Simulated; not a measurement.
Calculated with an electronic-structure code (gas phase, PBE0-D4/def2-TZVP geometries, no zero-point term in ΔE). CCSD(T)/CBS is the MP2 limit (def2-TZVPP, def2-QZVPP) plus CCSD(T) − MP2 in def2-TZVPP, frozen cores. Each species was taken in one conformer, which may not be the lowest.

Reaction (substitution at a C–B bond): `CCBB[SiH3]` + `OCF` → `CCOCF` + `BB[SiH3]`

| level | ΔE (kcal/mol) |
| --- | --- |
| HF/def2-TZVPP | 12.2 |
| CCSD(T)/def2-TZVPP | 14.8 |

(1) What does CCSD(T)/CBS give? (Best estimate.)

Largest T1 diagnostic among the species: 0.015.

Results:

(1) Computed: +15.4 kcal/mol. The listed levels differ from it by -3.2, -0.6 kcal/mol.

In def2-TZVPP, CCSD(T) changes the Hartree–Fock value by +2.6 kcal/mol (the triples alone add +0.1 kcal/mol) and MP2 changes it by +3.8 kcal/mol.

CCSD(T)/CBS has its own doubt, a few kJ/mol and more with outer-core shells, so smaller differences from it don't rank the levels.

Wall times of runs on species here: CCSD(T)/def2-TZVPP single point (4 runs), 7.5 s to 12 min each. They ran on 2 to 4 threads of Arm Neoverse V2 or Intel Xeon Platinum 8581C (where recorded). Some shared hosts; development build.
